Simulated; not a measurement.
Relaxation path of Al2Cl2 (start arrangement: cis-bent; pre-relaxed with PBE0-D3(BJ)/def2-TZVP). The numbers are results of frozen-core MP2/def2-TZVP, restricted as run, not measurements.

```xyz
4

Al    -1.0405     0.0000    -1.6491
Al    -1.0405     0.0000     1.6491
Cl     1.0405     0.0000    -2.1379
Cl     1.0405     0.0000     2.1379
```
Charge 0, spin multiplicity 1.

Energy above the end point at the optimiser's evaluations (trial steps that it rejected included):

```
evaluation  kcal/mol
----------  --------
1               0.93
2               0.14
3               0.06
4               0.02
5               0.01
6               0.01
7               0.00
8               0.00
9               0.00
```

Distances along the way (Å):

```json
[
 {"evaluation": "1", "Al1–Al2": "3.30"},
 {"evaluation": "2", "Al1–Al2": "3.68"},
 {"evaluation": "4", "Al1–Al2": "3.96"},
 {"evaluation": "5", "Al1–Al2": "3.97"},
 {"evaluation": "7", "Al1–Al2": "4.05"},
 {"evaluation": "9", "Al1–Al2": "4.07"}
]
```

Outcome: it ends as separated AlCl + AlCl (closest contact Al1···Al2 4.1 Å); saddle of order 1 or more (43i, 22i cm⁻¹; values under 40i may be noise) (C2v). The symmetry of the start probably held the run here. Following the imaginary mode down leads 1.71 kcal/mol lower, to a minimum of the loosely bound pieces (complex of AlCl + AlCl (closest contact Al···Cl 3.2 Å); Cs). At that end: Distances between the pieces and their soft modes are only loosely converged. Another start of this set ends 6.95 kcal/mol lower than that end ([Al]1<-[Cl][Al]<-[Cl]1; D2h).
